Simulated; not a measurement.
Species: Ds. Configuration: [Rn] 5f14 6d7 7s1 7d2 (a chosen configuration; the ground configuration is not known). Method: scalar-relativistic Kohn-Sham, exchange-only LDA, spin-polarised, spherical densities, finite nucleus; open shells are filled with parallel spins first (spin-orbit coupling, left out, can overturn this in heavy ions); Fermi nuclear charge, rms radius 6.05 fm (estimated from 0.836 A^(1/3) + 0.57 fm); computed with a radial shooting solver on a logarithmic mesh with Libxc functionals.

Normalised radial functions P(r) = r R(r), r in bohr:

r           6p up    7d up
0.002559   0.0224   0.0001
0.003609   0.0369   0.0001
0.005132   0.0600   0.0003
0.007239   0.0936   0.0008
0.01021    0.1386   0.0018
0.0144     0.1890   0.0040
0.02032    0.2244   0.0085
0.02866    0.2042   0.0166
0.04043    0.0819   0.0283
0.05703   -0.1358   0.0394
0.08044   -0.3013   0.0377
0.1135    -0.1680   0.0088
0.1601     0.2505  -0.0384
0.2258     0.3884  -0.0527
0.321     -0.1742   0.0089
0.4528    -0.5968   0.0785
0.6388     0.0123   0.0428
0.901      0.9136  -0.0787
1.271      1.0257  -0.1515
1.793      0.5436  -0.0953
2.529      0.1494   0.0662
3.567      0.0191   0.2539
5.032      0.0009   0.3854
7.098      0.0000   0.3886
10.01      0.0000   0.2543
14.12      0.0000   0.0979
19.92      0.0000   0.0199

6p up: eigenvalue -65.354 eV, 4 radial nodes at r = 0.0465, 0.132, 0.295, 0.636 bohr, <r> = 1.22 bohr, 90 % of the charge inside 1.75 bohr. 7d up: eigenvalue -1.054 eV, 4 radial nodes at r = 0.121, 0.310, 0.728, 2.23 bohr, <r> = 7.17 bohr, 90 % of the charge inside 10.8 bohr.

Time and hardware: the calculation behind this took 0.49 s of wall time on one thread (processor not recorded).
